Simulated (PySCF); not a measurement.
Isomers of C3H10Si2. Theory: PBE0-D3(BJ)/def2-SVP geometry optimisation, gas phase (PySCF). Energies are electronic, without zero-point or thermal terms, for one conformer each. No frequencies were run at this level. Point groups hold within 0.08 Å.

**Question.** Rank from lowest to highest electronic energy at this level (kJ/mol).
A. `C[SiH]1C[SiH2]C1`
B. `[CH2:1]=[CH:2][Si@@H:3]([CH3:4])[SiH3:5]` with C1–C2–Si3–C4 128°
C. `[CH3:1][CH:2]1[SiH2:3][CH2:4][SiH2:5]1` with C1–C2–Si3–C4 -145°, C2–Si3–C4–Si5 18°, Si3–C4–Si5–C2 -18°, C1–C2–Si5–C4 145°

**Answer.** A (0.0), C (47.1), B (109.0).

As drawn, the lowest has a four-membered ring, which the highest lacks; the highest has an Si–Si bond and a C=C bond outside aromatic rings, which the lowest lacks.

```json
{"SMILES": "C[SiH]1C[SiH2]C1", "E (Eh)": "-698.68803", "E rel (kJ/mol)": "0.0", "dipole (D)": "0.78", "point group": "Cs", "A, B, C (MHz)": "5469, 2171, 1895"}
{"SMILES": "CC1[SiH2]C[SiH2]1", "E (Eh)": "-698.67008", "E rel (kJ/mol)": "47.1", "dipole (D)": "0.51", "point group": "Cs", "A, B, C (MHz)": "3883, 2964, 1854"}
{"SMILES": "C=C[Si@@H](C)[SiH3]", "E (Eh)": "-698.64651", "E rel (kJ/mol)": "109.0", "dipole (D)": "1.06", "point group": "C1", "A, B, C (MHz)": "3481, 1926, 1376"}
```

**Question.** How do the relative energies change in single points at PBE0/pcSseg-1 (no added dispersion term) on the same geometries?

**Answer.** 
| SMILES | PBE0-D3(BJ)/def2-SVP (kJ/mol) | PBE0/pcSseg-1 (kJ/mol) | shift |
| --- | --- | --- | --- |
| C[SiH]1C[SiH2]C1 | 0.0 | 0.0 | 0.0 |
| CC1[SiH2]C[SiH2]1 | 47.1 | 50.3 | +3.2 |
| C=C[Si@@H](C)[SiH3] | 109.0 | 103.5 | -5.5 |

Each column counts from its own lowest isomer. The order is unchanged; the largest shift is 5.5 kJ/mol.

Wall-clock times with 15 atoms in the input: PBE0/pcSseg-1 NMR shielding (3 runs), 13 to 15 s each; PBE0-D3(BJ)/def2-SVP geometry optimisation (3 runs), 29 to 76 s each. They ran on one thread of various AMD EPYC, Arm Neoverse and Intel Xeon processors. Each time covers all that its run computed. The hosts were shared, so the times are rough.
